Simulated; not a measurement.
Species: Pr2+. Configuration: [Xe] 4f1 5f2 (not the ground configuration). Calculated with a radial shooting solver on a logarithmic mesh with Libxc functionals: Dirac Kohn-Sham, PBEsol, spin-unpolarised, spherical densities, finite nucleus; open shells fill j = l - 1/2 first; Fermi nuclear charge, rms radius 4.8919 fm.

Unscreened Slater integrals over Kohn-Sham orbitals (eV). Large and small components are both included. Empty in this configuration: 4f7/2.

integral,value
"F0(5f5/2,5f5/2)",5.1819
"F2(5f5/2,5f5/2)",2.7510
"F4(5f5/2,5f5/2)",1.8189
"F0(5f5/2,4f5/2)",6.8409
"F2(5f5/2,4f5/2)",0.80631
"F4(5f5/2,4f5/2)",0.30681
"G0(5f5/2,4f5/2)",0.27674
"G2(5f5/2,4f5/2)",0.27780
"G4(5f5/2,4f5/2)",0.20046
"F0(5f5/2,5p3/2)",6.6009
"F2(5f5/2,5p3/2)",1.5055
"G2(5f5/2,5p3/2)",0.47415
"G4(5f5/2,5p3/2)",0.33325
"F0(5f5/2,5p1/2)",6.6188
"G2(5f5/2,5p1/2)",0.39299
"F0(5f5/2,4f7/2)",6.8381
"F2(5f5/2,4f7/2)",0.81207
"F4(5f5/2,4f7/2)",0.30895
"G2(5f5/2,4f7/2)",0.27747
"G4(5f5/2,4f7/2)",0.20056
"G6(5f5/2,4f7/2)",0.15140
"F0(4f5/2,4f5/2)",26.880
"F2(4f5/2,4f5/2)",12.849
"F4(4f5/2,4f5/2)",8.0744
"F0(4f5/2,5p3/2)",17.745
"F2(4f5/2,5p3/2)",6.4190
"G2(4f5/2,5p3/2)",3.3005
"G4(4f5/2,5p3/2)",2.5937
"F0(4f5/2,5p1/2)",18.352
"G2(4f5/2,5p1/2)",3.7036
"F0(4f5/2,4f7/2)",26.781
"F2(4f5/2,4f7/2)",12.801
"F4(4f5/2,4f7/2)",8.0441
"G2(4f5/2,4f7/2)",12.780
"G4(4f5/2,4f7/2)",8.0315
"G6(4f5/2,4f7/2)",5.7815
"F0(5p3/2,5p3/2)",14.927
"F2(5p3/2,5p3/2)",8.1053
"F0(5p3/2,5p1/2)",15.233
"G2(5p3/2,5p1/2)",8.2131
"F0(5p3/2,4f7/2)",17.718
"F2(5p3/2,4f7/2)",6.4465
"G2(5p3/2,4f7/2)",3.3440
"G4(5p3/2,4f7/2)",2.6228
"F0(5p1/2,5p1/2)",15.567
"F0(5p1/2,4f7/2)",18.323
"G4(5p1/2,4f7/2)",2.9056
"F0(4f7/2,4f7/2)",26.683
"F2(4f7/2,4f7/2)",12.754
"F4(4f7/2,4f7/2)",8.0146
"F6(4f7/2,4f7/2)",5.7691

The run behind this took 0.2 s on one thread (processor not recorded).
